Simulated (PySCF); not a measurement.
Choosing a molecule for a target property.

Each SMILES stands for a single optimised conformer of the isolated species, non-relativistic unless stated; the electronic structure was computed with PySCF and density fitting.

The conformers computed, where there is a choice (atom-mapped SMILES and torsion angles):
- `[CH3:1][CH2:2][O:3][c:4]1[cH:5][cH:6][c:7]([O:8][CH3:9])[cH:10][cH:11]1`: C1–C2–O3–C4 73°, C2–O3–C4–C5 -172°, C6–C7–O8–C9 -1°
- `[CH3:1][CH2:2][c:3]1[n:4][c:5]([CH3:6])[n:7][n:8][c:9]1[CH3:10]`: C1–C2–C3–N4 -90°
- `[CH3:1][C@@H:2]([SiH3:3])[O:4][Si@H:5]([OH:6])[C:7]#[C:8][SiH3:9]`: C1–C2–O4–Si5 117°, C2–O4–Si5–O6 176°, H–O6–Si5–O4 -36°
- `[CH3:1][O:2]/[CH:3]=[C:4](/[C:5](=[O:6])[F:7])[CH:8]([CH3:9])[CH3:10]`: C1–O2–C3–C4 177°, C3–C4–C5–O6 177°, C3–C4–C8–C9 122°
- `[CH3:1][C:2]([CH3:3])([CH3:4])[c:5]1[cH:6][n:7][n:8][cH:9][n:10]1`: C1–C2–C5–C6 60°
- `[SiH3:1][O:2][Si@@H:3]1[O:4][SiH2:5][C@@H:6]1[CH:7]1[CH2:8][CH2:9]1`: Si1–O2–Si3–O4 59°, Si5–C6–C7–C8 101°

The conformers of `c1cn(C2CCCC2)nn1` aren't listed.

Question: Wanted: smallest rotational constant between 0.74 GHz and 0.83 GHz (GFN2-xTB) and dipole moment above 3 D (PBE0/pcSseg-1), at GFN2-xTB geometries. Which candidate meets both?
A. `CCc1nc(C)nnc1C`
B. `CC(C)(C)c1cnncn1`
C. `[SiH3]O[Si@@H]1O[SiH2][C@@H]1C1CC1`
D. `CO/C=C(/C(=O)F)C(C)C`
E. `[SiH3][C@@H](O[Si@@H](C#C[SiH3])O)C`
F. `CCOc1ccc(OC)cc1`

Answer: A. Computed values:
```
                            species  smallest rotational constant  dipole moment
[SiH3][C@@H](O[Si@@H](C#C[SiH3])O)C                     0.401 GHz         1.73 D
                    CCOc1ccc(OC)cc1                     0.483 GHz         0.36 D
 [SiH3]O[Si@@H]1O[SiH2][C@@H]1C1CC1                     0.601 GHz         2.07 D
               CO/C=C(/C(=O)F)C(C)C                     0.698 GHz         5.34 D
                     CCc1nc(C)nnc1C                     0.789 GHz         3.24 D
                   CC(C)(C)c1cnncn1                     0.874 GHz         3.62 D
```

Question: Wanted: HOMO–LUMO gap between 5.2 eV and 6.5 eV (PBE0/pcSseg-1) and HOMO energy below -6 eV (PBE0/pcSseg-1), at GFN2-xTB geometries. Which candidate meets both?
A. `CO/C=C(/C(=O)F)C(C)C`
B. `CCC1=C(C)N=NC(C)=N1`
C. `CCOc1ccc(OC)cc1`
D. `C[C@@H]([SiH3])O[Si@H](O)C#C[SiH3]`
E. `C1=CN(C2CCCC2)N=N1`

Answer: A. Computed values:
| species | HOMO–LUMO gap | HOMO energy |
| --- | --- | --- |
| CCC1=C(C)N=NC(C)=N1 | 4.87 eV | -6.48 eV |
| CCOc1ccc(OC)cc1 | 5.63 eV | -5.78 eV |
| CO/C=C(/C(=O)F)C(C)C | 5.88 eV | -7.21 eV |
| C[C@@H]([SiH3])O[Si@H](O)C#C[SiH3] | 7.07 eV | -7.73 eV |
| C1=CN(C2CCCC2)N=N1 | 7.52 eV | -7.42 eV |

Timing: 7 timed runs behind this (PBE0/pcSseg-1 NMR shielding; inputs of 21 to 23 atoms) needed 46 s to 2 min of wall time each (median 77 s), on one thread of various Arm Neoverse processors (where recorded). Some hosts were shared, so the times are rough.
